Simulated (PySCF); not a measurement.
Intended: F₂Mg, charge -1, doublet, geometry from GFN2-xTB (such geometries of metal compounds can be far from the true shape) (a state made from the parent by changing its charge; the spin is typed, not shown lowest) (in this run its highest filled SCF level lies above zero, so its values depend strongly on the basis, on diffuse functions most of all), BLYP/aug-cc-pVDZ run with PySCF.

The PySCF input:
```python
from pyscf import gto, scf, dft

mol = gto.Mole()
mol.atom = '''
    Mg    0.000000    0.000000    0.000000
    F     0.000000    0.000000    1.798162
    F    -0.000000   -0.000000   -1.798162
'''
mol.basis = 'aug-cc-pvdz'
mol.charge = -1
mol.spin = 1
mol.verbose = 4
mol.unit = 'Bohr'
mol.build()

mf = dft.UKS(mol)
mf.xc = 'blyp'
mf.kernel()
mf.analyze()
```

Output, abridged:

```
PySCF version 2.14.0

[INPUT] verbose = 4
[INPUT] num. atoms = 3
[INPUT] num. electrons = 31
[INPUT] charge = -1
[INPUT] spin (= nelec alpha-beta = 2S) = 1
[INPUT] symmetry False subgroup None
[INPUT] Mole.unit = Bohr
[INPUT] Symbol           X                Y                Z      unit          X                Y                Z       unit  Magmom
[...]
nuclear repulsion = 142.645657065381
number of shells = 24
number of NR pGTOs = 120
number of NR cGTOs = 73
basis = aug-cc-pvdz
ecp = {}

******** <class 'pyscf.dft.uks.UKS'> ********
method = UKS
initial guess = minao
damping factor = 0
level_shift factor = 0
DIIS = <class 'pyscf.scf.diis.CDIIS'>
diis_start_cycle = 1
diis_space = 8
diis_damp = 0
SCF conv_tol = 1e-09
SCF conv_tol_grad = None
SCF max_cycles = 50
direct_scf = True
direct_scf_tol = 1e-13
number electrons alpha = 16  beta = 15
XC library pyscf.dft.libxc version 7.1.2
    S. Lehtola, C. Steigemann, M. J. T. Oliveira, and M. A. L. Marques,  SoftwareX 7, 1–5 (2018)
XC functionals = blyp
    A. D. Becke,  Phys. Rev. A 38, 3098 (1988)
    C. Lee, W. Yang, and R. G. Parr,  Phys. Rev. B 37, 785 (1988)
    B. Miehlich, A. Savin, H. Stoll, and H. Preuss,  Chem. Phys. Lett. 157, 200 (1989)
radial grids:
    Treutler-Ahlrichs [JCP 102, 346 (1995); DOI:10.1063/1.469408] (M4) radial grids

becke partition: Becke, JCP 88, 2547 (1988); DOI:10.1063/1.454033
pruning grids: <function nwchem_prune>
grids dens level: 3
symmetrized grids: False
atomic radii adjust function: <function treutler_atomic_radii_adjust>
small_rho_cutoff = 0
Set gradient conv threshold to 3.16228e-05
tot grids = 47104
init E= -401.28303504806

cycle= 1 E= -396.13235476229  delta_E= 5.15  |g|= 1.39  |ddm|= 2.62
cycle= 2 E= -373.323406818462  delta_E= 22.8  |g|= 5.15  |ddm|= 13.4
cycle= 3 E= -396.838102133714  delta_E= -23.5  |g|= 0.437  |ddm|= 13.3

cycle= 4 E= -396.170582044596  delta_E= 0.668  |g|= 0.766  |ddm|= 4.32
cycle= 5 E= -396.605938700715  delta_E= -0.435  |g|= 0.607  |ddm|= 3.52
cycle= 6 E= -396.586090104607  delta_E= 0.0198  |g|= 0.592  |ddm|= 0.544
cycle= 7 E= -396.918838325135  delta_E= -0.333  |g|= 0.139  |ddm|= 2.89
cycle= 8 E= -396.930263220747  delta_E= -0.0114  |g|= 0.0204  |ddm|= 0.676
cycle= 9 E= -396.930741706811  delta_E= -0.000478  |g|= 0.0209  |ddm|= 0.166
cycle= 10 E= -396.93095710464  delta_E= -0.000215  |g|= 0.00576  |ddm|= 0.0586
cycle= 11 E= -396.930968452315  delta_E= -1.13e-05  |g|= 0.00118  |ddm|= 0.0169
[...]
converged SCF energy = -396.930969208117  <S^2> = 0.75134615  2S+1 = 2.0013457
Total Energy =                        -396.930969208116949
[...]
spin_pop of  0 Mg 4dxy     -0.00000
spin_pop of  0 Mg 4dyz      0.00011
spin_pop of  0 Mg 4dz^2    -0.00174
spin_pop of  0 Mg 4dxz      0.00011
spin_pop of  0 Mg 4dx2-y2   -0.00000
spin_pop of  1 F 1s        0.00000
spin_pop of  1 F 2s        0.03823
spin_pop of  1 F 3s       -0.00025
spin_pop of  1 F 4s        0.00119
spin_pop of  1 F 2px      -0.00012
spin_pop of  1 F 2py      -0.00012
spin_pop of  1 F 2pz       0.40939
spin_pop of  1 F 3px      -0.00009
spin_pop of  1 F 3py      -0.00009
spin_pop of  1 F 3pz       0.01173
spin_pop of  1 F 4px      -0.00003
spin_pop of  1 F 4py      -0.00003
spin_pop of  1 F 4pz       0.00061
spin_pop of  1 F 3dxy     -0.00000
spin_pop of  1 F 3dyz      0.00028
spin_pop of  1 F 3dz^2     0.00067
spin_pop of  1 F 3dxz      0.00028
spin_pop of  1 F 3dx2-y2   -0.00000
spin_pop of  1 F 4dxy     -0.00000
spin_pop of  1 F 4dyz     -0.00003
spin_pop of  1 F 4dz^2     0.00073
spin_pop of  1 F 4dxz     -0.00003
spin_pop of  1 F 4dx2-y2   -0.00000
spin_pop of  2 F 1s        0.00000
spin_pop of  2 F 2s        0.03823
spin_pop of  2 F 3s       -0.00025
spin_pop of  2 F 4s        0.00119
spin_pop of  2 F 2px      -0.00012
spin_pop of  2 F 2py      -0.00012
spin_pop of  2 F 2pz       0.40939
spin_pop of  2 F 3px      -0.00009
spin_pop of  2 F 3py      -0.00009
spin_pop of  2 F 3pz       0.01173
spin_pop of  2 F 4px      -0.00003
spin_pop of  2 F 4py      -0.00003
spin_pop of  2 F 4pz       0.00061
spin_pop of  2 F 3dxy     -0.00000
spin_pop of  2 F 3dyz      0.00028
spin_pop of  2 F 3dz^2     0.00067
spin_pop of  2 F 3dxz      0.00028
spin_pop of  2 F 3dx2-y2   -0.00000
spin_pop of  2 F 4dxy     -0.00000
spin_pop of  2 F 4dyz     -0.00003
spin_pop of  2 F 4dz^2     0.00073
spin_pop of  2 F 4dxz     -0.00003
spin_pop of  2 F 4dx2-y2   -0.00000
 ** Mulliken Spin Density (per atom)  **
spin density of  0 Mg =      0.07532
spin density of  1 F =      0.46234
spin density of  2 F =      0.46234
 ** Mulliken pop alpha/beta on meta-lowdin orthogonal AOs **
 ** Mulliken pop       alpha | beta **
In total            16.00000 | 15.00000
 ** Mulliken atomic charges   ( Nelec_alpha | Nelec_beta ) **
charge of  0Mg =      0.00361  (     6.03585      5.96053 )
charge of  1F =     -0.50181  (     4.98207      4.51973 )
charge of  2F =     -0.50181  (     4.98207      4.51973 )

WARN: System has nonzero charge -1; the dipole moment is origin-dependent.
Location of origin: [0. 0. 0.]

Dipole moment(X, Y, Z, Debye): -0.00000, -0.00000,  0.00000
```

Task: Diagnose this run.

Result: unit='Bohr' was typed over coordinates in ångström. The run ends without an error, but with the wrong result: -396.93097 Eh against -399.94329 Eh for the correct input (3.01 Eh). Signs: nuclear repulsion 142.65 Eh in place of 75.48 Eh. Mend: drop the unit.
```diff
 mol.spin = 1
-mol.unit = 'Bohr'
 mol.build()
```
